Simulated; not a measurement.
Q: Species: the lawrencium ion Lr33+. Configuration: [Xe] 4f14 5d2. All-electron calculation, Dirac Kohn-Sham, PBE, spin-unpolarised, spherical densities, finite nucleus; open shells fill j = l - 1/2 first; Fermi nuclear charge, rms radius 5.95 fm (estimated from 0.836 A^(1/3) + 0.57 fm). Program: a radial shooting solver on a logarithmic mesh with Libxc functionals. Some entries of the table are withheld. Estimate them.

orbital  occ.  eigenvalue (eV)  <r> (bohr)  <r^2> (bohr^2)
1s1/2       2        -154278.7     0.01143       0.0001871
2s1/2       2        -30966.15     0.04704        0.002699
2p1/2       2        -30069.09     0.03733        0.001800
2p3/2       4        -23238.38     0.04917        0.002952
3s1/2       2        -8832.520      0.1232         0.01756
3p1/2       2        -8409.645      0.1148         0.01553
3p3/2       4        -6785.929      0.1359         0.02150
3d3/2       4        -6123.885         (1)         0.01588
3d5/2       6        -5819.160         (2)         0.01743
4s1/2       2        -3099.544      0.2640         0.07887
4p1/2       2        -2899.643      0.2602         0.07725
4p3/2       4        -2445.719      0.2988          0.1014
4d3/2       4        -2131.840      0.2908         0.09727
4d5/2       6        -2051.815      0.3014          0.1043
4f5/2       6        -1640.530      0.2806         0.09080
4f7/2       8        -1617.424      0.2855         0.09385
5s1/2       2        -1411.212      0.5087          0.2887
5p1/2       2        -1322.650         (3)          0.2984
5p3/2       4        -1179.176         (4)          0.3705
5d3/2       2        -1042.927      0.5940          0.3970
5d5/2       0        -1017.861      0.6094          0.4176

A: 
(1) 3d3/2 <r> (bohr): 0.1163
(2) 3d5/2 <r> (bohr): 0.1223
(3) 5p1/2 <r> (bohr): 0.5162
(4) 5p3/2 <r> (bohr): 0.5757

Cost: the calculation behind this needed 0.15 s of wall time on one thread (processor not recorded).
